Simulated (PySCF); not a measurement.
Run record: excited-state job, `BOB(F)c1cccs1`.

Computed with TDDFT CAM-B3LYP/def2-SVPD, vertical, gas phase, core orbitals frozen in the response (PySCF 2.14.0, density-fitted response routines). Geometry: GFN2-xTB. A driver script takes a list of jobs; this job's settings line and coordinates (Å) are shown.

Command:
```bash
OMP_NUM_THREADS=1 python probes_run.py task.json out
```

Input:
```
{"job": {"kind": "uv", "xc": "CAM-B3LYP", "basis": "def2-SVPD", "nstates": 8, "ntriplets": 3}, "charge": 0, "multiplicity": 1}
B      3.210484     0.660720     1.090818
O      2.212419     0.075959     0.492368
B      1.230678    -0.523990    -0.127527
F      1.557490    -1.483816    -1.018754
C     -0.273922    -0.214205     0.088446
C     -1.353075    -0.800744    -0.522777
C     -2.594349    -0.289130    -0.101194
C     -2.458116     0.689635     0.833092
S     -0.814447     1.000335     1.211976
H      3.612574     0.217283     2.105984
H      3.682463     1.628177     0.610811
H     -1.240419    -1.579663    -1.255708
H     -3.543265    -0.630635    -0.474064
H     -3.229195     1.249601     1.324387
```

**Question.** Give the output.

**Answer.** 
```
coarse grid: 13416 points
cycle   1  E = -777.7759158128  dE =  1.745e+00  |g| = 7.278e-01  |ddm| = 9.287e+00
cycle   2  E = -777.7453154108  dE =  3.060e-02  |g| = 8.973e-01  |ddm| = 2.527e+00
cycle   3  E = -777.8809232983  dE = -1.356e-01  |g| = 4.946e-02  |ddm| = 1.112e+00
cycle   4  E = -777.8814366872  dE = -5.134e-04  |g| = 3.015e-02  |ddm| = 2.169e-01
cycle   5  E = -777.8816161993  dE = -1.795e-04  |g| = 8.962e-03  |ddm| = 8.290e-02
cycle   6  E = -777.8816313769  dE = -1.518e-05  |g| = 2.254e-03  |ddm| = 1.831e-02
cycle   7  E = -777.8816325547  dE = -1.178e-06  |g| = 6.969e-04  |ddm| = 5.593e-03
final grid: 128672 points
cycle   8  E = -777.9900963086  dE = -4.720e-05  |g| = 3.469e-03  |ddm| = 1.076e-01
cycle   9  E = -777.9900961246  dE =  1.840e-07  |g| = 3.948e-03  |ddm| = 1.540e-02
cycle  10  E = -777.9900995945  dE = -3.470e-06  |g| = 4.102e-04  |ddm| = 9.939e-03
cycle  11  E = -777.9900996275  dE = -3.292e-08  |g| = 3.096e-04  |ddm| = 1.385e-03
cycle  12  E = -777.9900996481  dE = -2.060e-08  |g| = 5.437e-05  |ddm| = 6.316e-04
cycle  13  E = -777.9900996489  dE = -8.490e-10  |g| = 2.235e-05  |ddm| = 2.050e-04
converged SCF energy = -777.9900996489

Static polarisability (au): isotropic 93.725, principal 62.378 95.475 123.321

Singlet excitations
state   eV       nm        f      main configurations
  1   5.2753    235.0   0.18514   H->L 0.77, H-1->L 0.18
  2   5.4985    225.5   0.13946   H-1->L 0.74, H->L 0.19
  3   5.9148    209.6   0.00006   H-2->L+1 0.65, H->L+1 0.31
  4   6.4643    191.8   0.00016   H-1->L+3 0.57, H-1->L+1 0.15, H-1->L+6 0.10
  5   6.5429    189.5   0.00429   H->L+3 0.58, H->L+1 0.12, H-2->L+1 0.09
  6   6.7660    183.2   0.00009   H->L+2 0.64, H->L+1 0.13
  7   6.9104    179.4   0.00473   H-1->L+1 0.53, H-1->L+2 0.31, H-1->L+3 0.11
  8   7.0136    176.8   0.00021   H->L+1 0.42, H->L+2 0.17, H-2->L+1 0.16

Triplet excitations (Tamm-Dancoff, eV): 3.5123 4.1689 5.4048
```

The SCF starts on a coarse grid where the log names one; the energy can jump when the final grid takes over, and dE then counts from the start density on the new grid. H and L stand for HOMO and LUMO; the number after each pair is its weight.

**Question.** Give the mean polarisability as a volume in Å³, and the ratio of the largest to the smallest principal value.

**Answer.** 93.725 au × 0.148185 = 13.89 Å³; 123.321/62.378 = 1.98.

**Question.** Give S1 in cm⁻¹ and kJ/mol.

**Answer.** 5.2753 eV × 8065.54 = 42548 cm⁻¹; × 96.485 = 509.0 kJ/mol.

In short: HOMO -8.55 eV, LUMO -0.38 eV; lowest singlet 5.28 eV; lowest triplet 3.51 eV (Tamm–Dancoff); mean polarisability 93.7 au.

Hardware: one thread, Arm Neoverse V1, no GPU, shared host. Cost: 64 s (grids of density and orbitals included).

One conformer stands for the species.
Labels such as C1 count atoms from 1, the log's own numbers from 0.
